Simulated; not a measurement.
Total energies of Cd(CN)2 (CdC2N2) from the program at r2SCAN-D4/def2-TZVP, gas phase (1 Eh = 27.2114 eV = 2625.5 kJ/mol). The reference geometry is relaxed at r2SCAN-D4/def2-SVP.

```xyz
5

Cd    0.0065    0.0021   -0.0018
C    -0.5122    1.9423    0.3614
N    -0.8150    3.0493    0.5704
C     0.5183   -1.9404   -0.3633
N     0.8025   -3.0533   -0.5667
```

```json
{"state": "charge 0 singlet", "geometry": "reference", "energy (Eh)": "-353.47279"}
{"state": "charge 1 doublet", "geometry": "reference", "energy (Eh)": "-353.04305"}
{"state": "free Cd atom (singlet)", "geometry": "–", "energy (Eh)": "-167.83561"}
{"state": "free C atom (triplet)", "geometry": "–", "energy (Eh)": "-37.83292"}
{"state": "free N atom (quartet)", "geometry": "–", "energy (Eh)": "-54.58101"}
```

In the def2 sets Cd takes a core potential; there is no spin–orbit coupling.

**Question.** Work out the vertical ionisation energy to the doublet.

**Answer.** E(charge 1 doublet) − E(charge 0 singlet) = -353.04305 − (-353.47279) = 0.42974 Eh = 11.69 eV. For comparison, −ε of the highest occupied level is 8.93 eV at this level, 2.76 eV less.

**Question.** What is the binding energy per atom against free atoms?

**Answer.** Atoms: 1 × (-167.83561) + 2 × (-37.83292) + 2 × (-54.58101) = -352.66347 Eh. Binding: -352.66347 − (-353.47279) = 0.80932 Eh = 22.02 eV, or 4.40 eV for each of 5 atoms (no zero-point energy, no counterpoise term).

Time and hardware: of two timed runs behind this (r2SCAN-D4/def2-TZVP single point; inputs of 5 atoms), the shorter took 2.3 s of wall time and the longer 20 s, on 4 threads of Arm Neoverse V2. Launch command: `dft run in.yaml --threads 4 --pin off --events-out ev --progress --plain --max-ram 3916MiB`. The hosts were shared with other jobs. The program was a development build.
